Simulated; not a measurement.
Consider the ligand exchange at the Si–N bond: `C[SiH](S)N[SiH3]` + `[OH][Al]([F])[F]` → `[F][Al]([F])[O][SiH3]` + `C[SiH](N)S`.

Isolated molecules relaxed with PBE0-D4/def2-TZVP; ΔE leaves out vibrations. CCSD(T)/CBS is the MP2 limit (def2-TZVPP, def2-QZVPP) plus CCSD(T) − MP2 in def2-TZVPP, frozen cores. Functionals use def2-TZVPP. B3LYP here is the variant with VWN-RPA as its local correlation; programs differ in this. Each species was taken in one conformer, which may not be the lowest.

| level | ΔE (kJ/mol) |
| --- | --- |
| B3LYP-D4 | -49.8 |
| ωB97X-V | -49.7 |
| r2SCAN | -50.8 |
| CCSD/def2-TZVPP | -52.4 |

(1) What does CCSD(T)/CBS give? (Estimate.)

Largest T1 diagnostic among the species: 0.013.

Answers

(1) The calculation gave: -49.0 kJ/mol. The listed levels differ from it by -0.8, -0.7, -1.8, -3.4 kJ/mol.

In def2-TZVPP, CCSD(T) changes the Hartree–Fock value by +22.2 kJ/mol (the triples alone add +3.7 kJ/mol) and MP2 changes it by +23.5 kJ/mol. The D4 term adds +8.2 kJ/mol with B3LYP and +4.7 kJ/mol with PBE0; it sums over pairs of atoms, weighted by their polarisabilities, and B3LYP, whose exchange is more repulsive, gets the larger term.

CCSD(T)/CBS has its own doubt, a few kJ/mol and more with outer-core shells, so smaller differences from it don't rank the levels.

Wall-clock times of runs on species here (5 to 14 atoms): PBE0-D4/def2-TZVPP single point (4 runs), 1.2 to 4.8 s each on 2 to 4 threads, plus one NVIDIA H100 GPU for one of the runs; PBE0-D4/def2-TZVP vibrational analysis (2 runs), 28 s to 2.2 min each on 2 threads. They ran on AMD EPYC 7R13 or Arm Neoverse V2 (where recorded). Some hosts and some GPUs were shared, so the times are rough. The program was a development build.
